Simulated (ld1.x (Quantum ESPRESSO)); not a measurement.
# Configuration tests for Ga (TM)

```json
{
  "Element": "Ga (Z = 31)",
  "Generator": "ld1.x (Quantum ESPRESSO) 7.5",
  "Type": "norm-conserving Troullier–Martins (Kleinman–Bylander form)",
  "Functional": "PBE",
  "Relativity": "scalar-relativistic",
  "Frozen core": "[Ar]",
  "Valence charge": "13",
  "Reference configuration": "3d10 4s1.5 4p1.5",
  "Partial waves": "4s (bound): rc 1.45 bohr; 4p (bound): rc 1.80 bohr; 3d (bound): rc 0.85 bohr",
  "Local potential": "all-electron potential smoothed inside 1.00 bohr (lloc = -1)",
  "Core correction": "a·sin(br)/r model core inside 0.50 bohr"
}
```

Energies are relative to the spin-unpolarised reference configuration 3d10 4s1.5 4p1.5; without spin polarisation the order of configurations can differ from experiment.

```csv
valence configuration,charge,ΔE all-electron (eV),error AE − PS (meV)
3d10 4s2 4p1,0,-3.228,+0.1
3d10 4s2 4p0,+1,2.460,-1.4
3d10 4s1 4p0,+2,23.588,-12
3d9 4s2 4p2,0,17.087,-272
3d9 4s2 4p1,+1,24.467,-209
3d9 4s0 4p0,+4,118.736,-147
3d10 4s2 4p0.5,+0.5,-1.198,-0.4
```

Note: ghost state, extra bound levels that the all-electron valence spectrum of the same l lacks: s at -106.5 eV. A true bound ghost makes a file unfit for plane-wave use.

Cost: the calculation behind this needed 1.1 s (wall time) on one thread (processor not recorded).
